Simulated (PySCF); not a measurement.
Bonds (- single, = double, # triple, : aromatic): F1-C2 1.329 Å, C2-F3 1.329 Å, C2-F4 1.329 Å, C2-C5 1.474 Å, C5#C6 1.205 Å, C6-C7 1.474 Å, C7-F8 1.329 Å, C7-F9 1.329 Å, C7-F10 1.329 Å.

Geometry: PBE0-D3(BJ)/def2-SVP; GIAO absolute shieldings from PySCF 2.14.0 with density-fitted response routines, gas phase, non-relativistic, averaged over equivalent atoms.

At PBE0/pcSseg-1 (170 basis functions, 20 s wall time on 1 thread of an x86-64 server CPU, shared host):
```tsv
atoms	σ (ppm)
F1/F3/F4/F8/F9/F10	241.3
C2/C7	65.7
C5/C6	106.3
```

What do these become at KT2/pcSseg-2?

## Answers


```csv
atoms,σ at KT2/pcSseg-2,change
F1/F3/F4/F8/F9/F10,217.7,-23.6
C2/C7,59.0,-6.7
C5/C6,109.8,+3.5
```

The largest change is at F1/F3/F4/F8/F9/F10 (fluorine of a CF3 group). Cost: 360 basis functions, 87 s wall time on 1 thread of an x86-64 server CPU, shared host.
